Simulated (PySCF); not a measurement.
Polarisability and C₆ of Fm⁵⁶⁺ (fermium, charge +56)

[Kr] 4d8, high-spin 3F determinant. Calculation: PySCF 2.14, in an even-tempered Gaussian basis (17 s from 8.3 bohr⁻², ratio 2.5; 11 p from 11 bohr⁻², ratio 2.5; 8 d from 11 bohr⁻², ratio 2.5; 4 f from 50 bohr⁻², ratio 2.7; 3 g from 75 bohr⁻², ratio 2.7); no relativity, point nucleus. Coupled (time-dependent) response in atomic units; α is the mean over directions.

| method | mean α (bohr³) | C₆ (like pair) | S(−4) |
| --- | --- | --- | --- |
| UHF | 0.007716 | 0.001092 | 4.042e-05 |
| PBE0 | 0.007793 | 0.001094 | 4.392e-05 |

S(−4) is the Cauchy moment in α(ω) = α(0) + S(−4) ω² + …

Spin-orbit coupling is absent.

α(iu) at UHF:

| u (hartree) | α(iu) (bohr³) |
| --- | --- |
| 0 | 0.007716 |
| 2.00 | 0.007560 |
| 4.00 | 0.007152 |
| 8.00 | 0.006075 |
| 12.0 | 0.005133 |
| 16.0 | 0.004427 |
| 20.0 | 0.003896 |
| 30.0 | 0.003009 |
| 40.0 | 0.002456 |
| 60.0 | 0.001792 |
| 100 | 0.001137 |

For an ion, C₆ is the dispersion term alone; charge-induced terms of lower order in 1/R come first.

A non-relativistic calculation at this Z misses sizeable relativistic shifts. Spin-orbit coupling is strong in this species (close to jj coupling), so the high-spin LS determinant is a model state, not a physical level.
